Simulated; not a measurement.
`[SiH3][C](=S)[GeH3]` and `S=[CH][GeH3]` differ in one atom or group.

PBE0-D4/def2-TZVP geometries, multiplicity 1.

Scalar relativity is left out up to krypton.

```csv
property,`[SiH3][C](=S)[GeH3]`
HOMO energy (PBE0/def2-TZVPP) / eV,-6.29
HOMO energy (B3LYP/def2-TZVPP) / eV,-6.08
HOMO energy (PBE/def2-TZVPP) / eV,-5.17
LUMO energy (ωB97M-V/def2-TZVPP) / eV,-0.96
LUMO energy (PBE0/def2-TZVPP) / eV,-3.09
LUMO energy (B3LYP/def2-TZVPP) / eV,-3.25
```

Task: What does the change do to each property? (An estimate is asked.)

Result: the program gave:
```csv
property,`S=[CH][GeH3]`,shift
HOMO energy (PBE0/def2-TZVPP) / eV,-6.42,-0.13
HOMO energy (B3LYP/def2-TZVPP) / eV,-6.20,-0.12
HOMO energy (PBE/def2-TZVPP) / eV,-5.24,-0.07
LUMO energy (ωB97M-V/def2-TZVPP) / eV,-0.46,0.50
LUMO energy (PBE0/def2-TZVPP) / eV,-2.67,0.42
LUMO energy (B3LYP/def2-TZVPP) / eV,-2.85,0.40
```

With PBE0 the HOMO falls by 0.13 eV and the LUMO rises by 0.42 eV, so the gap widens by about 0.55 eV. PBE moves the HOMO by -0.07 eV and ωB97M-V by -0.17 eV.

B3LYP here is the variant with VWN-RPA as its local correlation; programs differ in this.

Wall times of runs on species here (7 to 10 atoms): PBE0-D4/def2-TZVPP single point (2 runs), 3.5 to 4 s each on 2 to 4 threads; PBE0-D4/def2-TZVP vibrational analysis, 1.7 min on 2 threads. The processor was Arm Neoverse V1. The hosts were shared with other jobs. The program was a development build.
